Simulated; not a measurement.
Neutral indium, configuration [Kr] 4d9.75 5s2 5p1 4f0.25 (fractional occupations, a model configuration).

All-electron calculation, Dirac Kohn-Sham, exchange-only LDA, spin-unpolarised, spherical densities, finite nucleus; open shells are shared between the two j in proportion to 2j + 1; Fermi nuclear charge, rms radius 4.6156 fm. Program: a radial shooting solver on a logarithmic mesh with Libxc functionals.

Energy parts (hartree):
part                    energy
total              -5873.04352
kinetic             6172.81583
electron-nucleus  -14259.67848
Hartree             2363.62094
exchange            -149.80182

Orbitals (lengths in bohr, moments of r in powers of bohr; <r^-3> diverges for s and p1/2; r(max) is where P^2 peaks):
1s1/2: occ. 2; eigenvalue (hartree) -1018.053; r(max) 0.01924; <1/r> 51.80
2s1/2: occ. 2; eigenvalue (hartree) -152.4721; r(max) 0.1089; <1/r> 11.99
2p1/2: occ. 2; eigenvalue (hartree) -142.2766; r(max) 0.08385; <1/r> 11.98
2p3/2: occ. 4; eigenvalue (hartree) -134.5393; r(max) 0.08829; <r^-3> 4015; <1/r> 11.19
3s1/2: occ. 2; eigenvalue (hartree) -28.96606; r(max) 0.3161; <1/r> 4.220
3p1/2: occ. 2; eigenvalue (hartree) -24.84517; r(max) 0.3023; <1/r> 4.131
3p3/2: occ. 4; eigenvalue (hartree) -23.44803; r(max) 0.3125; <r^-3> 738.1; <1/r> 3.937
3d3/2: occ. 4; eigenvalue (hartree) -16.12915; r(max) 0.2562; <r^-3> 115.3; <1/r> 3.783
3d5/2: occ. 6; eigenvalue (hartree) -15.84260; r(max) 0.2592; <r^-3> 107.9; <1/r> 3.733
4s1/2: occ. 2; eigenvalue (hartree) -4.45202; r(max) 0.7692; <1/r> 1.649
4p1/2: occ. 2; eigenvalue (hartree) -3.10162; r(max) 0.7980; <1/r> 1.530
4p3/2: occ. 4; eigenvalue (hartree) -2.85367; r(max) 0.8231; <r^-3> 130.8; <1/r> 1.466
4d3/2: occ. 3.9; eigenvalue (hartree) -0.76520; r(max) 0.9238; <r^-3> 13.31; <1/r> 1.154
4d5/2: occ. 5.85; eigenvalue (hartree) -0.73301; r(max) 0.9342; <r^-3> 12.28; <1/r> 1.137
5s1/2: occ. 2; eigenvalue (hartree) -0.34489; r(max) 2.123; <1/r> 0.5065
5p1/2: occ. 0.333333; eigenvalue (hartree) -0.13245; r(max) 2.671; <1/r> 0.3759
5p3/2: occ. 0.666667; eigenvalue (hartree) -0.11957; r(max) 2.799; <r^-3> 6.666; <1/r> 0.3570
4f5/2: occ. 0.107143; eigenvalue (hartree) -0.00264; r(max) 50.15; <r^-3> 0.00001081; <1/r> 0.02039
4f7/2: occ. 0.142857; eigenvalue (hartree) -0.00264; r(max) 50.15; <r^-3> 0.00001081; <1/r> 0.02039

The highest occupied level is 4f7/2 at -0.072 eV. The density falls to 0.001 e/bohr^3 at r = 4.56 bohr. Summed over all electrons, <r^2> = 786.5 bohr^2, which gives a Langevin (diamagnetic) susceptibility term of -623 x 10^-6 cm^3/mol. The electron density at the nucleus is 1.74e+05 e/bohr^3.

Time and hardware: the calculation behind this took 0.23 s of wall time on one thread (processor not recorded).
